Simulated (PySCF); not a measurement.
A series of related compounds: SMILES C[CH2][Ga]([CH2]C)([CH2]C)<-[Se](C)C, C$_{8}$H$_{21}$GaSe; SMILES C[CH2][Ga]([CH2]C)([CH2]C)<-[As](C)(C)C, C$_{9}$H$_{24}$AsGa; SMILES C[CH2][Ga](<-[C-]#[N+]C)([CH2]C)[CH2]C, C$_{8}$H$_{18}$GaN; Ga(CO)Et3 (C[CH2][Ga](<-[C-]#[O+])([CH2]C)[CH2]C, C$_{7}$H$_{15}$GaO); Ga(NMe3)Et3 (C[CH2][Ga]([CH2]C)([CH2]C)<-[N](C)(C)C, C$_{9}$H$_{24}$GaN); SMILES C[CH2][Ga]([CH2]C)([CH2]C)<-[O](C)C, C$_{8}$H$_{21}$GaO; Ga(NH3)Et3, C$_{6}$H$_{18}$GaN; SMILES C[CH2][Ga](<-[OH2])([CH2]C)[CH2]C, C$_{6}$H$_{17}$GaO; `C[CH2][Ga]([CH2]C)([CH2]C)<-[O]1CCCC1`, C$_{10}$H$_{23}$GaO; `C[CH2][Ga](<-[SH2])([CH2]C)[CH2]C`, C$_{6}$H$_{17}$GaS; Ga(NH2tBu)Et3 (C[CH2][Ga]([CH2]C)([CH2]C)<-[NH2]C(C)(C)C, C$_{10}$H$_{26}$GaN).

All values are calculated (PySCF 2.14.0 with density-fitted response routines): PBE0-D3(BJ)/def2-SVP structure, B3LYP/pcSseg-1 (pcSseg-2 on Ga) with gauge-including orbitals. Single conformer, relativity neglected, fast rotation and ring inversion assumed for equivalent nuclei, no solvent.

Chemical shifts δ = σref − σ; [Ga(H2O)6]3+ for ⁷¹Ga (σref 1798.95), all at this level.

Problem. How does the ⁷¹Ga shift change along the series?

Solution. 
| compound | change | δ (ppm) | HOMO–LUMO gap (eV) |
| --- | --- | --- | --- |
| Ga(SeMe2)Et3 | donor: NH3 to SeMe2 | 510 | 5.74 |
| Ga(AsMe3)Et3 | donor: NH3 to AsMe3 | 480 | 6.46 |
| Ga(CNMe)Et3 | donor: NH3 to CNMe | 439 | 5.07 |
| Ga(CO)Et3 | donor: NH3 to CO | 520 | 4.55 |
| Ga(NMe3)Et3 | donor: NH3 to NMe3 | 477 | 6.53 |
| Ga(OMe2)Et3 | donor: NH3 to OMe2 | 561 | 6.61 |
| Ga(NH3)Et3 | base | 487 | 5.83 |
| Ga(H2O)Et3 | donor: NH3 to H2O | 575 | 5.73 |
| Ga(THF)Et3 | donor: NH3 to THF | 541 | 6.45 |
| Ga(H2S)Et3 | donor: NH3 to H2S | 582 | 5.89 |
| Ga(NH2tBu)Et3 | donor: NH3 to NH2tBu | 456 | 5.99 |

Relativistic effects, spin–orbit coupling among them, are left out; they matter for Ga, Se and for the light atoms bonded to it.

Cost: 11 timed runs behind this (B3LYP/pcSseg-1 Ga:pcSseg-2 NMR shielding; inputs of 24 to 38 atoms) took 29 s to 4.9 min of wall time each (median 53 s), on 2 threads of various AMD EPYC and Intel Xeon processors. The hosts were shared, so the times are rough.
